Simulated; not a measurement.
**Molecular dynamics of C$_{3}$H$_{6}$OSi**

The input (input.yaml):

```yaml
crystal:
  periodic: [false, false, false]
  atoms:
    - { symbol: Si, position_ang: [-1.835097, -1.015779, -0.235097] }
    - { symbol: O, position_ang: [-0.513963, -0.390322, 0.684162] }
    - { symbol: C, position_ang: [0.122802, 0.649774, 0.099753] }
    - { symbol: C, position_ang: [1.340621, 1.105965, 0.773303] }
    - { symbol: C, position_ang: [2.065902, 0.840483, -0.332027] }
    - { symbol: H, position_ang: [-2.8612, 0.054029, -0.455877] }
    - { symbol: H, position_ang: [-1.320395, -1.545478, -1.541051] }
    - { symbol: H, position_ang: [-2.385185, -2.122226, 0.611246] }
    - { symbol: H, position_ang: [1.54498, 1.258094, 1.842292] }
    - { symbol: H, position_ang: [0.814327, 0.677001, -1.030719] }
    - { symbol: H, position_ang: [3.092708, 0.43136, -0.395485] }
basis:
  gaussian: { orbitals: def2-SVP }
hamiltonian:
  xc: pbe
  dispersion: d4
md:
  timestep: 0.5
  n_steps: 200
  ensemble: nve
  temperature: 300.0
  initial_velocities: maxwell_boltzmann
  seed: 9848
```

Launched with:

```bash
$ dft run input.yaml --threads 2 --pin off --max-ram 3072MiB --backend cpu --events-out ev --progress --plain --runs-dir out
```

It starts at the highest image of a converged band. Of that band: Neighbouring images differ by up to 2.2 eV, so the band resolves the path poorly. A vibrational analysis at the climbing image gives one clearly imaginary mode, 1327i cm⁻¹: a first-order saddle point.

Output, in part (step lines, the closing report, with atoms numbered from 0):

```
md step     0: t =     0.00 fs  T =   300.0 K  F+E_penalty+E_count = -13112.34646367 eV  E_kin = 0.349002 eV  conserved = -13111.99746168 eV  (30 SCF iters)
md step     1: t =     0.50 fs  T =   295.5 K  F+E_penalty+E_count = -13112.34115281 eV  E_kin = 0.343764 eV  conserved = -13111.99738846 eV  (34 SCF iters)
md step     2: t =     1.00 fs  T =   282.9 K  F+E_penalty+E_count = -13112.32631631 eV  E_kin = 0.329116 eV  conserved = -13111.99719982 eV  (34 SCF iters)
md step     3: t =     1.50 fs  T =   264.7 K  F+E_penalty+E_count = -13112.30488360 eV  E_kin = 0.307939 eV  conserved = -13111.99694459 eV  (34 SCF iters)
md step     4: t =     2.00 fs  T =   244.2 K  F+E_penalty+E_count = -13112.28079819 eV  E_kin = 0.284097 eV  conserved = -13111.99670096 eV  (34 SCF iters)
md step     5: t =     2.50 fs  T =   224.6 K  F+E_penalty+E_count = -13112.25783381 eV  E_kin = 0.261296 eV  conserved = -13111.99653825 eV  (34 SCF iters)
md step     6: t =     3.00 fs  T =   208.1 K  F+E_penalty+E_count = -13112.23854140 eV  E_kin = 0.242058 eV  conserved = -13111.99648327 eV  (34 SCF iters)
md step     7: t =     3.50 fs  T =   195.4 K  F+E_penalty+E_count = -13112.22382999 eV  E_kin = 0.227320 eV  conserved = -13111.99651031 eV  (33 SCF iters)
[... lines left out ...]
Total energy: -13113.50924990 eV, -481.9125762779 hartree
Atom 0 at    -1.773890    -0.839957    -0.444728 Å, force     1.937229     0.439712    -0.814967 eV/Å
Atom 1 at    -0.622488    -0.078164     1.300950 Å, force    -0.030105     0.158726     1.829848 eV/Å
Atom 2 at     0.114500    -0.226500     0.312820 Å, force    -2.932907    -1.069345    -1.448075 eV/Å
Atom 3 at     1.377657     0.457382     0.417946 Å, force     0.950527     0.830779    -1.399334 eV/Å
Atom 4 at     1.985841     1.309525    -0.453524 Å, force     0.829991     0.928529     2.520084 eV/Å
Atom 5 at    -2.434597     0.491545    -0.472870 Å, force    -0.211568     0.151052     0.270258 eV/Å
Atom 6 at    -2.049875    -1.307506    -1.888065 Å, force     0.226713    -0.190032     0.330022 eV/Å
Atom 7 at    -2.206498    -1.881031     0.533199 Å, force    -0.020552    -0.063032    -0.085136 eV/Å
Atom 8 at     1.644069     0.629782     1.448185 Å, force    -0.071663     0.086998     1.075991 eV/Å
Atom 9 at     2.044156     1.392730    -1.515986 Å, force    -0.631166    -0.187662    -1.282717 eV/Å
Atom 10 at     2.516746     2.154635     0.120212 Å, force    -0.046498    -1.085727    -0.995974 eV/Å
Dipole moment:     0.383553     0.198882    -0.123946 e Å
```

The steps, from the saved trajectory:

```json
{"time (fs)": "0.0", "T (K)": "300", "potential energy less start (eV)": "0.000", "conserved less start (meV/atom)": "0.00"}
{"time (fs)": "3.0", "T (K)": "208", "potential energy less start (eV)": "0.108", "conserved less start (meV/atom)": "0.09"}
{"time (fs)": "6.0", "T (K)": "181", "potential energy less start (eV)": "0.139", "conserved less start (meV/atom)": "0.10"}
{"time (fs)": "9.0", "T (K)": "386", "potential energy less start (eV)": "-0.098", "conserved less start (meV/atom)": "0.11"}
{"time (fs)": "12.0", "T (K)": "799", "potential energy less start (eV)": "-0.581", "conserved less start (meV/atom)": "-0.04"}
{"time (fs)": "15.0", "T (K)": "953", "potential energy less start (eV)": "-0.762", "conserved less start (meV/atom)": "-0.13"}
{"time (fs)": "18.0", "T (K)": "619", "potential energy less start (eV)": "-0.369", "conserved less start (meV/atom)": "0.12"}
{"time (fs)": "21.0", "T (K)": "672", "potential energy less start (eV)": "-0.433", "conserved less start (meV/atom)": "-0.02"}
{"time (fs)": "24.0", "T (K)": "767", "potential energy less start (eV)": "-0.542", "conserved less start (meV/atom)": "0.11"}
{"time (fs)": "27.0", "T (K)": "927", "potential energy less start (eV)": "-0.731", "conserved less start (meV/atom)": "-0.16"}
{"time (fs)": "30.0", "T (K)": "717", "potential energy less start (eV)": "-0.484", "conserved less start (meV/atom)": "0.13"}
{"time (fs)": "33.0", "T (K)": "870", "potential energy less start (eV)": "-0.665", "conserved less start (meV/atom)": "-0.14"}
{"time (fs)": "36.0", "T (K)": "959", "potential energy less start (eV)": "-0.767", "conserved less start (meV/atom)": "-0.04"}
{"time (fs)": "39.0", "T (K)": "923", "potential energy less start (eV)": "-0.726", "conserved less start (meV/atom)": "-0.05"}
{"time (fs)": "42.0", "T (K)": "596", "potential energy less start (eV)": "-0.344", "conserved less start (meV/atom)": "0.06"}
{"time (fs)": "45.0", "T (K)": "451", "potential energy less start (eV)": "-0.175", "conserved less start (meV/atom)": "0.06"}
{"time (fs)": "48.0", "T (K)": "737", "potential energy less start (eV)": "-0.509", "conserved less start (meV/atom)": "-0.10"}
{"time (fs)": "51.0", "T (K)": "993", "potential energy less start (eV)": "-0.806", "conserved less start (meV/atom)": "0.00"}
{"time (fs)": "54.0", "T (K)": "1073", "potential energy less start (eV)": "-0.901", "conserved less start (meV/atom)": "-0.15"}
{"time (fs)": "57.0", "T (K)": "713", "potential energy less start (eV)": "-0.479", "conserved less start (meV/atom)": "0.19"}
{"time (fs)": "60.0", "T (K)": "771", "potential energy less start (eV)": "-0.548", "conserved less start (meV/atom)": "-0.04"}
{"time (fs)": "63.0", "T (K)": "880", "potential energy less start (eV)": "-0.674", "conserved less start (meV/atom)": "0.01"}
{"time (fs)": "66.0", "T (K)": "1011", "potential energy less start (eV)": "-0.828", "conserved less start (meV/atom)": "-0.11"}
{"time (fs)": "69.0", "T (K)": "1072", "potential energy less start (eV)": "-0.898", "conserved less start (meV/atom)": "-0.02"}
{"time (fs)": "72.0", "T (K)": "1166", "potential energy less start (eV)": "-1.007", "conserved less start (meV/atom)": "-0.01"}
{"time (fs)": "75.0", "T (K)": "1167", "potential energy less start (eV)": "-1.009", "conserved less start (meV/atom)": "-0.01"}
{"time (fs)": "78.0", "T (K)": "1016", "potential energy less start (eV)": "-0.834", "conserved less start (meV/atom)": "-0.10"}
{"time (fs)": "81.0", "T (K)": "670", "potential energy less start (eV)": "-0.429", "conserved less start (meV/atom)": "0.05"}
{"time (fs)": "84.0", "T (K)": "731", "potential energy less start (eV)": "-0.500", "conserved less start (meV/atom)": "0.08"}
{"time (fs)": "87.0", "T (K)": "1105", "potential energy less start (eV)": "-0.937", "conserved less start (meV/atom)": "-0.04"}
{"time (fs)": "90.0", "T (K)": "1281", "potential energy less start (eV)": "-1.142", "conserved less start (meV/atom)": "-0.06"}
{"time (fs)": "93.0", "T (K)": "1060", "potential energy less start (eV)": "-0.884", "conserved less start (meV/atom)": "0.02"}
{"time (fs)": "96.0", "T (K)": "931", "potential energy less start (eV)": "-0.733", "conserved less start (meV/atom)": "0.11"}
{"time (fs)": "99.0", "T (K)": "1220", "potential energy less start (eV)": "-1.071", "conserved less start (meV/atom)": "-0.05"}
```

The run went to its last step. The conserved energy stayed within 0.23 meV per atom of its start (net change -0.036 meV per atom), so the integration is sound. The system heated up, since it started high on the potential surface and ran downhill. A run of 0.1 ps of so small a system gives no equilibrium averages. The orbitals stay closed-shell, which can raise the energy where a bond breaks towards radicals; this wasn't checked here.

The step under study would form C3–H10 and break C5–H10. These pairs go: C3–H10 1.33 → 3.11 Å, C5–H10 1.44 → 1.07 Å. In the last frame they stand as before the step (other bonds may differ from the relaxed reactants and products). Also parted: Si1–O2 1.73 → 2.23 Å. Also joined: Si1–C3 2.59 → 2.13 Å. It ends as one piece, C3H6OSi. Pairs count as bonded within 1.25 times the sum of covalent radii (0.12 Å more for H–H).

Last frame:

```xyz
11
Properties=species:S:1:pos:R:3
Si -1.774 -0.840 -0.445
O -0.623 -0.078 1.301
C 0.115 -0.227 0.313
C 1.378 0.457 0.418
C 1.986 1.310 -0.454
H -2.435 0.491 -0.473
H -2.050 -1.308 -1.888
H -2.207 -1.881 0.533
H 1.644 0.630 1.448
H 2.044 1.393 -1.516
H 2.517 2.155 0.120
```

Run time: 9.1 min on 2 threads of Arm Neoverse N1 (shared host), peak memory 0.14 GiB.
